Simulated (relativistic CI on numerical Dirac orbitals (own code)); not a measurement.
**Forbidden transitions in Fr81+**

Method of calculation: Dirac-Coulomb-Breit CI, separate exchange-only KLI orbitals for each configuration, model QED (radiative potential, 1s self-energy scaled to tabulated hydrogen-like ionisation energies), unscaled Slater integrals (own radial code, finite nucleus).

Configurations in the expansion (outside the closed core 1s2): 2s²2p², 2s2p³, 2p⁴, 2s²2p3s, 2p³3s, 2s²2p3p, 2p³3p, 2s²2p3d, 2p³3d, 2s2p²3s, 2s2p²3p, 2s2p²3d, 2s²2p4s, 2s²2p4p, 2s²2p4d, 2s²2p4f, 2s²3s², 2s²3s3p, 2s²3s3d, 2s²2p5s, 2s²3p², 2s2p²4s, 2s²2p5p, 2s²2p5d, 2s²2p5f, 2s²2p5g, 2s2p²4p, 2s²3p3d, 2s2p²4d, 2s2p²4f, 2s2p3s², 2s²3d², 2s2p3s3p, 2s2p3s3d, 2s2p3p², 2s2p3p3d. Levels of other configurations are missing.

```csv
λ vac (nm),Lower,Upper,Type,A (s⁻¹),gf,Branching (%)
0.05830,2s²2p² ³P0 [1],2s²2p4f ³F2 [148],E2,1.63e+13,4.15e-03,2.3
0.06101,2s²2p² ¹D2 [3],2s²2p5f ³G4 [227],E2,1.18e+13,5.94e-03,3.4
0.06774,2s²2p² ³P2 [6],2s²2p4f ³F4 [303],E2,2.45e+13,1.52e-02,3.7
0.06784,2s²2p² ³P1 [2],2s²2p4f ³D3 [150],E2,1.45e+13,6.98e-03,2.2
0.06791,2s²2p² ¹D2 [3],2s²2p4f ³G4 [149],E2,1.69e+13,1.05e-02,2.6
0.06796,2s2p³ ⁵S°2 [8],2s2p²4f ³G°4 [351],E2,2.02e+13,1.26e-02,3.1
0.06797,2s2p³ ³D°3 [9],2s2p²4f ³G°5 [359],E2,1.81e+13,1.38e-02,2.8
0.06798,2s2p³ ³P°2 [4],2s2p²4f ³F°4 [159],E2,1.67e+13,1.04e-02,2.5
0.07192,2s²2p² ³P2 [6],2p³3p ³F4 [226],E2,1.73e+13,1.21e-02,4.2
0.07194,2s2p³ ⁵S°2 [8],2p³3d ⁵D°4 [255],E2,2.97e+13,2.07e-02,24.3
0.07202,2s²2p² ³P1 [2],2s2p²3d ³D3 [115],E2,2.09e+13,1.14e-02,2.5
0.07203,2s2p³ ³D°3 [9],2p³3d ³G°5 [258],E2,3.22e+13,2.75e-02,27.0
0.07204,2s2p³ ³D°3 [9],2p³3d ³F°4 [257],E2,2.11e+13,1.48e-02,17.2
0.07211,2s2p³ ³P°2 [4],2p³3d ³F°4 [129],E2,3.15e+13,2.21e-02,42.4
0.07213,2s²2p² ¹S0 [7],2s2p²3d ¹D2 [238],E2,3.71e+13,1.45e-02,4.5
0.07301,2s2p³ ³P°2 [4],2p³3d ³F°3 [126],E2,1.42e+13,7.96e-03,6.8
0.07305,2s2p³ ³P°2 [4],2p³3d ³D°2 [125],E2,2.03e+13,8.11e-03,4.7
0.07341,2s²2p² ³P0 [1],2s2p²3d ³D2 [38],E2,2.10e+13,8.49e-03,3.7
0.07344,2s²2p² ¹D2 [3],2s2p²3d ³G4 [89],E2,1.99e+13,1.44e-02,17.1
0.07349,2s2p³ ¹P°1 [5],2p³3d ³F°3 [126],E2,1.59e+13,9.03e-03,7.6
```

Terms are leading LS components. Brackets give the number of a level in order of energy, since labels repeat. The list gives strong lines, with weight on those to low levels, among the lowest 400 of 791 levels, so that lines to higher ones, which can be the strongest, are missing. Levels whose partners in the same complex of configurations lie outside the list can be far off, and so can their lines. Rates are taken at the computed energies, electric ones in the length gauge.

At this charge energies of transitions that change n are usually good to better than 1 %, and those within a shell (Δn = 0) to a few per cent.

LS names give the leading component of a level, which can be under half, so a name can repeat, a term be missing and a line seem to break the LS rules.

The calculation behind this needed 6.1 s (wall time) on one thread (processor not recorded).
